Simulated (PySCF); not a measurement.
Isomers of C6H10OSSi.

All values: PBE0/pcSseg-1 (PySCF) at GFN2-xTB geometries, gas phase, one conformer each.

**Question.** Rank by the lowest Hirshfeld charge on any atom, highest value first.
A. `[CH3:1][S:2][SiH2:3][CH2:4][CH2:5][C:6]#[C:7][CH:8]=[O:9]` with C1–S2–Si3–C4 -177°, S2–Si3–C4–C5 -47°, Si3–C4–C5–C6 180°
B. `[O:1]=[CH:2][C@@H:3]1[CH2:4][CH:5]=[C:6]([S:7][SiH3:8])[CH2:9]1` with O1–C2–C3–C4 -12°, C5–C6–S7–Si8 -8°, C2–C3–C4–C5 -106°, C3–C4–C5–C6 -9°, C5–C6–C9–C3 10°, C2–C3–C9–C6 107°
C. `[CH:1]#[C:2][SiH2:3]/[C:4](=[CH:5]/[CH3:6])[S@@:7]([CH3:8])=[O:9]` with C2–Si3–C4–C5 -68°, Si3–C4–S7–C8 -81°
D. `[CH3:1][S:2][Si@:3]1([CH3:4])[CH2:5][CH:6]=[CH:7][C:8]1=[O:9]` with C1–S2–Si3–C4 -75°
E. `[CH:1]#[C:2][C@@H:3]1[CH2:4][S@@:5](=[O:6])[C@H:7]1[SiH2:8][CH3:9]` with S5–C7–Si8–C9 -72°, C2–C3–C4–S5 -97°, C3–C4–S5–O6 -122°, C4–S5–C7–Si8 -100°, C2–C3–C7–S5 96°

**Answer.** B (-0.209 e), A (-0.221 e), D (-0.237 e), E (-0.336 e), C (-0.360 e).

**Question.** Rank by dipole moment, lowest first.
A. `[CH2:1]=[C:2]1[SiH2:3][S:4][C:5]([CH3:6])([CH3:7])[C:8]1=[O:9]` with C1–C2–Si3–S4 179°, C2–Si3–S4–C5 -15°, Si3–S4–C5–C6 -87°, S4–C5–C8–O9 146°
B. `[CH2:1]=[CH:2][S:3][C@@H:4]1[CH2:5][Si@H:6]1[C:7]([CH3:8])=[O:9]` with C1–C2–S3–C4 174°, C2–S3–C4–C5 148°, C5–Si6–C7–C8 -152°
C. `[O:1]=[CH:2][C@@H:3]1[CH2:4][CH:5]=[C:6]([S:7][SiH3:8])[CH2:9]1` with O1–C2–C3–C4 -12°, C5–C6–S7–Si8 -8°, C2–C3–C4–C5 -106°, C3–C4–C5–C6 -9°, C5–C6–C9–C3 10°, C2–C3–C9–C6 107°
D. `[CH:1]#[C:2][C@@H:3]1[CH2:4][S@@:5](=[O:6])[C@@H:7]1[SiH2:8][CH3:9]` with S5–C7–Si8–C9 -23°, C2–C3–C4–S5 -95°, C3–C4–S5–O6 -124°, C4–S5–C7–Si8 143°, C2–C3–C7–S5 94°
E. `[CH3:1][S:2][SiH2:3][CH2:4][CH2:5][C:6]#[C:7][CH:8]=[O:9]` with C1–S2–Si3–C4 -177°, S2–Si3–C4–C5 -47°, Si3–C4–C5–C6 180°
F. `[CH:1]#[C:2][C@@H:3]1[CH2:4][S@@:5](=[O:6])[C@H:7]1[SiH2:8][CH3:9]` with S5–C7–Si8–C9 -72°, C2–C3–C4–S5 -97°, C3–C4–S5–O6 -122°, C4–S5–C7–Si8 -100°, C2–C3–C7–S5 96°

**Answer.** C (1.88 D), A (2.34 D), F (2.55 D), B (2.74 D), D (3.33 D), E (4.33 D).

**Question.** Rank by the highest Hirshfeld charge on any atom, highest value first.
A. `[CH2:1]=[CH:2]/[CH:3]=[CH:4]/[Si@H:5]1[O:6][CH2:7][CH2:8][S:9]1` with C1–C2–C3–C4 179°, C3–C4–Si5–O6 144°, C4–Si5–O6–C7 138°, Si5–O6–C7–C8 -40°, O6–C7–C8–S9 44°, C7–C8–S9–Si5 -27°
B. `[CH2:1]=[C:2]1[SiH2:3][S:4][C:5]([CH3:6])([CH3:7])[C:8]1=[O:9]` with C1–C2–Si3–S4 179°, C2–Si3–S4–C5 -15°, Si3–S4–C5–C6 -87°, S4–C5–C8–O9 146°
C. `[CH3:1][C:2]1=[CH:3][SiH2:4][C:5]([S@:6]([CH3:7])=[O:8])=[CH:9]1` with Si4–C5–S6–C7 96°
D. `[CH:1]#[C:2][SiH2:3]/[C:4](=[CH:5]/[CH3:6])[S@@:7]([CH3:8])=[O:9]` with C2–Si3–C4–C5 -68°, Si3–C4–S7–C8 -81°
E. `[CH2:1]=[CH:2][S:3][C@@H:4]1[CH2:5][Si@H:6]1[C:7]([CH3:8])=[O:9]` with C1–C2–S3–C4 174°, C2–S3–C4–C5 148°, C5–Si6–C7–C8 -152°

**Answer.** A (+0.385 e), D (+0.350 e), C (+0.334 e), B (+0.312 e), E (+0.296 e).

All values together:

```
                            SMILES  μ (D)  HOMO (eV)  LUMO (eV)  lowest IAO charge (e)  highest IAO charge (e)  lowest Hirshfeld charge (e)  highest Hirshfeld charge (e)
        C=CS[C@@H]1C[Si@@H]1C(C)=O   2.76      -6.32      -1.53             -0.520 (C)             +0.726 (Si)                   -0.221 (O)                   +0.321 (Si)
        CC1=C[SiH2]C([S@](C)=O)=C1   4.22      -6.44      -1.81             -0.913 (O)              +1.128 (S)                   -0.369 (O)                   +0.334 (Si)
 C#C[C@@H]1C[S@@](=O)[C@H]1[SiH2]C   2.55      -6.71       0.01             -0.881 (O)              +1.073 (S)                   -0.336 (O)                 +0.335 (S/Si)
            C=C1[SiH2]SC(C)(C)C1=O   2.34      -6.95      -2.06             -0.417 (C)             +0.686 (Si)                   -0.210 (O)                   +0.312 (Si)
         C=CS[C@@H]1C[Si@H]1C(C)=O   2.74      -6.05      -1.60             -0.494 (C)             +0.670 (Si)                   -0.217 (O)                   +0.296 (Si)
 C#C[C@@H]1C[S@](=O)[C@@H]1[SiH2]C   2.89      -6.78      -0.17             -0.878 (O)              +1.065 (S)                   -0.331 (O)                    +0.330 (S)
               CS[Si@]1(C)CC=CC1=O   2.67      -6.34      -1.78             -0.717 (C)             +0.895 (Si)                   -0.237 (O)                   +0.357 (Si)
                  CS[SiH2]CCC#CC=O   4.33      -7.04      -1.74             -0.527 (C)             +0.692 (Si)                   -0.221 (O)                   +0.320 (Si)
         O=C[C@@H]1CC=C(S[SiH3])C1   1.88      -6.41      -0.74             -0.378 (O)             +0.545 (Si)                   -0.209 (O)                   +0.303 (Si)
              C=C/C=C/[Si@H]1OCCS1   1.13      -6.68      -1.47             -0.641 (O)             +1.057 (Si)                   -0.232 (O)                   +0.385 (Si)
       C#C[SiH2]/C(=C/C)[S@@](C)=O   4.21      -6.56      -1.03             -0.906 (O)              +1.103 (S)                   -0.360 (O)                   +0.350 (Si)
C#C[C@@H]1C[S@@](=O)[C@@H]1[SiH2]C   3.33      -6.67       0.02             -0.870 (O)              +1.073 (S)                   -0.360 (O)                    +0.351 (S)
```

Conformers: `[CH2:1]=[CH:2][S:3][C@@H:4]1[CH2:5][Si@@H:6]1[C:7]([CH3:8])=[O:9]` with C1–C2–S3–C4 176°, C2–S3–C4–C5 -60°, C5–Si6–C7–C8 -26°; `[CH3:1][C:2]1=[CH:3][SiH2:4][C:5]([S@:6]([CH3:7])=[O:8])=[CH:9]1` with Si4–C5–S6–C7 96°; `[CH:1]#[C:2][C@@H:3]1[CH2:4][S@@:5](=[O:6])[C@H:7]1[SiH2:8][CH3:9]` with S5–C7–Si8–C9 -72°, C2–C3–C4–S5 -97°, C3–C4–S5–O6 -122°, C4–S5–C7–Si8 -100°, C2–C3–C7–S5 96°; `[CH2:1]=[C:2]1[SiH2:3][S:4][C:5]([CH3:6])([CH3:7])[C:8]1=[O:9]` with C1–C2–Si3–S4 179°, C2–Si3–S4–C5 -15°, Si3–S4–C5–C6 -87°, S4–C5–C8–O9 146°; `[CH2:1]=[CH:2][S:3][C@@H:4]1[CH2:5][Si@H:6]1[C:7]([CH3:8])=[O:9]` with C1–C2–S3–C4 174°, C2–S3–C4–C5 148°, C5–Si6–C7–C8 -152°; `[CH:1]#[C:2][C@@H:3]1[CH2:4][S@:5](=[O:6])[C@@H:7]1[SiH2:8][CH3:9]` with S5–C7–Si8–C9 68°, C2–C3–C4–S5 -143°, C3–C4–S5–O6 123°, C4–S5–C7–Si8 101°, C2–C3–C7–S5 142°; `[CH3:1][S:2][Si@:3]1([CH3:4])[CH2:5][CH:6]=[CH:7][C:8]1=[O:9]` with C1–S2–Si3–C4 -75°; `[CH3:1][S:2][SiH2:3][CH2:4][CH2:5][C:6]#[C:7][CH:8]=[O:9]` with C1–S2–Si3–C4 -177°, S2–Si3–C4–C5 -47°, Si3–C4–C5–C6 180°; `[O:1]=[CH:2][C@@H:3]1[CH2:4][CH:5]=[C:6]([S:7][SiH3:8])[CH2:9]1` with O1–C2–C3–C4 -12°, C5–C6–S7–Si8 -8°, C2–C3–C4–C5 -106°, C3–C4–C5–C6 -9°, C5–C6–C9–C3 10°, C2–C3–C9–C6 107°; `[CH2:1]=[CH:2]/[CH:3]=[CH:4]/[Si@H:5]1[O:6][CH2:7][CH2:8][S:9]1` with C1–C2–C3–C4 179°, C3–C4–Si5–O6 144°, C4–Si5–O6–C7 138°, Si5–O6–C7–C8 -40°, O6–C7–C8–S9 44°, C7–C8–S9–Si5 -27°; `[CH:1]#[C:2][SiH2:3]/[C:4](=[CH:5]/[CH3:6])[S@@:7]([CH3:8])=[O:9]` with C2–Si3–C4–C5 -68°, Si3–C4–S7–C8 -81°; `[CH:1]#[C:2][C@@H:3]1[CH2:4][S@@:5](=[O:6])[C@@H:7]1[SiH2:8][CH3:9]` with S5–C7–Si8–C9 -23°, C2–C3–C4–S5 -95°, C3–C4–S5–O6 -124°, C4–S5–C7–Si8 143°, C2–C3–C7–S5 94°.

Time and hardware: 12 timed runs behind this (PBE0/pcSseg-1 NMR shielding; inputs of 19 atoms) took 48 to 86 s of wall time each (median 60 s), on one thread of Arm Neoverse N1 or Arm Neoverse V1. The hosts were shared with other jobs.
